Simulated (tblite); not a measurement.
C₅H₉Cl₃OSi.
Numbering: `[CH3:1][C@H:2]([C:3](=[O:4])[CH2:5][SiH3:6])[C:7]([Cl:8])([Cl:9])[Cl:10]` (hydrogens: H11, H12, H13 on C1; H14 on C2; H15, H16 on C5; H17, H18, H19 on Si6)

Computed with GFN2-xTB (tblite), gas phase: L-BFGS steps from a force-field or distance-geometry start until the largest atomic force falls under 0.01 eV/Å.

Step 29: E = -945.0690 eV
```
atom  x, y, z in Å  |  force x, y, z in eV/Å
C1     -2.0952   -0.9997    0.7458   -0.016   0.017   0.018
C2     -1.1728   -0.2478   -0.2145    0.117   0.004  -0.030
C3      0.2836   -0.2779    0.3409    0.101   0.034  -0.049
O4      0.5062   -0.5915    1.4801   -0.092   0.067   0.017
C5      1.3724    0.0735   -0.6115    0.044   0.041  -0.046
Si6     3.1158   -0.2099    0.1342   -0.081  -0.040  -0.018
C7     -1.6124    1.2039   -0.4350   -0.055  -0.049  -0.010
Cl8    -1.2263    2.2048    0.9814    0.001  -0.020  -0.005
Cl9    -0.8385    1.9238   -1.8765   -0.013   0.001   0.052
Cl10   -3.3675    1.3359   -0.7516    0.008   0.001   0.020
H11    -2.0498   -2.0672    0.5549    0.084  -0.026  -0.055
H12    -1.7755   -0.8327    1.7691    0.029   0.081   0.090
H13    -3.1249   -0.6795    0.6431   -0.058  -0.017  -0.022
H14    -1.1690   -0.7306   -1.1970   -0.047  -0.003   0.003
H15     1.2911    1.1376   -0.8413   -0.047  -0.073  -0.046
H16     1.2183   -0.4567   -1.5526    0.011   0.058   0.015
H17     3.1234   -1.3941    0.9766    0.016  -0.058   0.012
H18     3.5005    0.9975    0.8595   -0.020   0.001   0.069
H19     4.0108   -0.3804   -1.0132    0.018  -0.018  -0.014
```

Step 30: E = -945.0720 eV
```
atom  x, y, z in Å  |  force x, y, z in eV/Å
C1     -2.0955   -1.0030    0.7457    0.024   0.033   0.015
C2     -1.1730   -0.2490   -0.2146    0.111   0.011  -0.012
C3      0.2820   -0.2726    0.3416    0.103   0.020  -0.035
O4      0.5031   -0.5763    1.4837   -0.071   0.059   0.025
C5      1.3701    0.0758   -0.6125    0.051   0.017  -0.027
Si6     3.1141   -0.2105    0.1343   -0.111  -0.015  -0.005
C7     -1.6130    1.2028   -0.4319    0.006  -0.021  -0.058
Cl8    -1.2229    2.2061    0.9826   -0.015  -0.037  -0.008
Cl9    -0.8301    1.9262   -1.8736   -0.063  -0.016   0.076
Cl10   -3.3627    1.3351   -0.7527   -0.024   0.013   0.016
H11    -2.0381   -2.0718    0.5583    0.049   0.022  -0.041
H12    -1.7792   -0.8280    1.7699    0.016   0.067   0.059
H13    -3.1260   -0.6846    0.6377   -0.037  -0.059  -0.021
H14    -1.1660   -0.7316   -1.1970   -0.061   0.004   0.003
H15     1.2804    1.1380   -0.8486   -0.002  -0.079  -0.034
H16     1.2162   -0.4603   -1.5505    0.013   0.057   0.012
H17     3.1220   -1.4024    0.9677    0.009  -0.038   0.008
H18     3.5014    0.9937    0.8660   -0.030  -0.022   0.056
H19     4.0073   -0.3784   -1.0135    0.031  -0.016  -0.029
```

Step 31: E = -945.0746 eV
```
atom  x, y, z in Å  |  force x, y, z in eV/Å
C1     -2.0935   -1.0049    0.7467    0.058   0.043   0.010
C2     -1.1716   -0.2501   -0.2158    0.058   0.012   0.002
C3      0.2826   -0.2682    0.3390    0.062   0.005  -0.002
O4      0.5000   -0.5648    1.4837   -0.023   0.055   0.029
C5      1.3694    0.0792   -0.6155    0.039  -0.014  -0.004
Si6     3.1099   -0.2114    0.1358   -0.080   0.004   0.010
C7     -1.6135    1.2010   -0.4306    0.055   0.007  -0.073
Cl8    -1.2202    2.2051    0.9838   -0.029  -0.047  -0.004
Cl9    -0.8246    1.9285   -1.8697   -0.092  -0.019   0.070
Cl10   -3.3594    1.3343   -0.7534   -0.051   0.016   0.013
H11    -2.0266   -2.0748    0.5609    0.021   0.068  -0.018
H12    -1.7777   -0.8229    1.7712   -0.001   0.048   0.017
H13    -3.1256   -0.6889    0.6366    0.000  -0.090  -0.022
H14    -1.1665   -0.7330   -1.1979   -0.060   0.005  -0.005
H15     1.2716    1.1385   -0.8563    0.038  -0.048  -0.024
H16     1.2158   -0.4597   -1.5509    0.014   0.035  -0.013
H17     3.1156   -1.4088    0.9632    0.002  -0.016  -0.001
H18     3.5000    0.9906    0.8731   -0.042  -0.052   0.038
H19     4.0044   -0.3804   -1.0114    0.032  -0.010  -0.025
```

Step 32: E = -945.0767 eV
```
atom  x, y, z in Å  |  force x, y, z in eV/Å
C1     -2.0899   -1.0054    0.7483    0.067   0.046   0.004
C2     -1.1694   -0.2508   -0.2175   -0.004   0.012   0.004
C3      0.2843   -0.2650    0.3353    0.008  -0.007   0.034
O4      0.4976   -0.5563    1.4823    0.028   0.054   0.025
C5      1.3698    0.0823   -0.6187    0.017  -0.041   0.011
Si6     3.1046   -0.2121    0.1376   -0.010   0.004   0.016
C7     -1.6132    1.1993   -0.4311    0.066   0.025  -0.053
Cl8    -1.2188    2.2024    0.9847   -0.036  -0.046   0.005
Cl9    -0.8225    1.9303   -1.8655   -0.093  -0.008   0.035
Cl10   -3.3580    1.3338   -0.7536   -0.061   0.010   0.012
H11    -2.0170   -2.0756    0.5625    0.007   0.089   0.005
H12    -1.7736   -0.8182    1.7729   -0.015   0.032  -0.017
H13    -3.1240   -0.6933    0.6374    0.033  -0.099  -0.023
H14    -1.1692   -0.7344   -1.1989   -0.048   0.002  -0.012
H15     1.2660    1.1389   -0.8632    0.064  -0.005  -0.016
H16     1.2165   -0.4571   -1.5528    0.013   0.005  -0.040
H17     3.1073   -1.4133    0.9615   -0.002   0.002  -0.009
H18     3.4972    0.9876    0.8797   -0.050  -0.071   0.024
H19     4.0024   -0.3840   -1.0084    0.019  -0.002  -0.005
```

Task: Estimate the geometry and energy of step 33. (The exact step hangs on the optimiser's Hessian estimate; all steps are aligned on step 32, rigid shifts and turns removed.)

Result: E = -945.0787 eV, largest force 0.106 eV/Å
```
atom  x, y, z in Å  |  force x, y, z in eV/Å
C1     -2.0855   -1.0047    0.7498    0.053   0.038  -0.004
C2     -1.1672   -0.2512   -0.2191   -0.050   0.013  -0.002
C3      0.2860   -0.2621    0.3327   -0.035  -0.012   0.056
O4      0.4958   -0.5475    1.4820    0.067   0.054   0.012
C5      1.3701    0.0844   -0.6216   -0.006  -0.055   0.012
Si6     3.0996   -0.2128    0.1392    0.063  -0.011   0.010
C7     -1.6116    1.1982   -0.4326    0.038   0.031  -0.012
Cl8    -1.2182    2.1991    0.9856   -0.038  -0.037   0.018
Cl9    -0.8225    1.9316   -1.8609   -0.076   0.012  -0.018
Cl10   -3.3580    1.3335   -0.7535   -0.057   0.002   0.013
H11    -2.0080   -2.0746    0.5637    0.009   0.083   0.026
H12    -1.7703   -0.8131    1.7743   -0.022   0.022  -0.038
H13    -3.1220   -0.6993    0.6374    0.052  -0.089  -0.023
H14    -1.1725   -0.7356   -1.1999   -0.032  -0.001  -0.015
H15     1.2625    1.1389   -0.8697    0.082   0.026  -0.005
H16     1.2175   -0.4548   -1.5550    0.009  -0.022  -0.055
H17     3.0998   -1.4173    0.9597   -0.006   0.013  -0.015
H18     3.4937    0.9834    0.8862   -0.053  -0.073   0.019
H19     4.0010   -0.3871   -1.0059    0.001   0.006   0.020
```

The energy changes by -0.0020 eV. The first-order estimate −F·Δx gives -0.0027 eV and the mean of the old and new forces, exact on a quadratic surface, -0.0020 eV. The step makes an angle of 67° with the force vector and moves no atom by more than 0.009 Å.

What follows is the cost of the whole relaxation. Hardware: Intel Xeon at 2.50 GHz, one thread (shared host). Cost: 11 s.
